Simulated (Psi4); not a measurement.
## MP2, SCS-MP2 and SOS-MP2 from spin components

System: trisilane (H8Si3), singlet, geometry from GFN2-xTB. Level: Psi4 1.11 with MP2/STO-3G. Sums are taken with unrounded values, so a last digit can differ.

Input for Psi4:
```
memory 2 GB

molecule {
0 1
Si    1.84432290    0.77860164   -0.04110347
Si    0.16379903   -0.81201995   -0.09423711
Si   -1.99809478   -0.01629041    0.12957175
H     3.19879625    0.23212408   -0.15194079
H     1.70376913    1.74795172   -1.13153874
H     1.81506555    1.55112694    1.20427504
H     0.41933807   -1.82522230    0.94502319
H     0.26959099   -1.59008582   -1.34137895
H    -2.32206127    0.96226193   -0.91258946
H    -2.19093967    0.66715543    1.41181846
H    -3.03393905   -1.04938986    0.05709489
}

set {
  basis sto-3g
  freeze_core true
}

energy('mp2')
print_variables()
```

It gave an SCF energy of -861.489254 Eh, a same-spin correlation energy of -0.004692 Eh and an opposite-spin one of -0.113447 Eh.

### Question
Work out the MP2, SCS-MP2 (6/5 and 1/3) and SOS-MP2 (1.3 and 0) correlation and total energies.

### Answer
MP2: -0.113447 + (-0.004692) = -0.118139 Eh, total -861.607393 Eh, as the program printed. SCS-MP2: 1.2 × (-0.113447) + (-0.004692)/3 = -0.137701 Eh, total -861.626955 Eh. SOS-MP2: 1.3 × (-0.113447) = -0.147481 Eh, total -861.636736 Eh. Opposite spins carry 96 % of the MP2 correlation; same-spin pairs are already kept apart by exchange.
